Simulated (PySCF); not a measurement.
# Electronic absorption of C4H7NO2

C₄H₇NO₂.
Geometry (GFN2-xTB, Å), atoms numbered from 1 in this order:
```
atom  x, y, z in Å
C1     2.1730   -0.1805   -0.1847
N2     1.4525    0.7977    0.1137
C3     0.3967    0.6830    1.0824
O4    -0.0353   -0.6298    1.3388
C5    -1.1290   -0.8877    0.4743
C6    -1.4661    0.4909   -0.1324
O7    -0.7236    1.3920    0.6630
H8     2.9569   -0.0250   -0.9117
H9     2.0659   -1.1794    0.2442
H10    0.7642    1.1359    2.0140
H11   -1.9447   -1.2921    1.0789
H12   -0.8460   -1.6149   -0.2941
H13   -1.1465    0.5512   -1.1801
H14   -2.5187    0.7582   -0.0485
```

Method: PySCF 2.14.0, density-fitted response routines, TDDFT PBE0/def2-SVPD, vertical, gas phase, core orbitals frozen in the response.

| state | E (eV) | λ (nm) | f | main configurations (H = HOMO, L = LUMO) |
| --- | --- | --- | --- | --- |
| S1 | 4.71 | 263.3 | 0.0007 | H→L (95%) |
| S2 | 6.09 | 203.7 | 0.0008 | H-1→L (96%) |
| S3 | 6.57 | 188.7 | 0.0008 | H-2→L (96%) |
| S4 | 6.93 | 178.9 | 0.0030 | H→L+1 (95%) |
| S5 | 7.54 | 164.4 | 0.0016 | H-1→L+1 (50%), H→L+2 (43%) |
| S6 | 7.69 | 161.2 | 0.0028 | H→L+2 (48%), H-1→L+1 (43%) |

Triplets (Tamm–Dancoff): T1 3.96 eV, H→L (88%); T2 5.06 eV, H-3→L (88%).

The lowest singlet comes at 263 nm (454 kJ/mol) in the ultraviolet; it is very weak; its leading configuration is HOMO→LUMO (95%). The largest oscillator strength of a single state is 0.0030. Löwdin shares by element: HOMO nitrogen 45%, oxygen 22% or more, carbon 15% or more (atoms not listed hold the other 18%); LUMO carbon 39% or more, nitrogen 34%, hydrogen 15% or more. The listed states span 2.98 eV, and the widest gap between neighbours is 1.38 eV (S1 to S2). The oscillator strengths of these states sum to 0.010; summed over the whole spectrum of an exact calculation they would give the number of electrons, 54 (Thomas–Reiche–Kuhn). Weighted by f, the mean energy of these states is 6.99 eV. Only the lowest 6 singlets were computed, as vertical energies without vibronic structure.

Hardware: Arm Neoverse N1, one thread, shared host. Cost: 45 s wall, 0.82 GiB resident at most.

One conformer stands for the species.
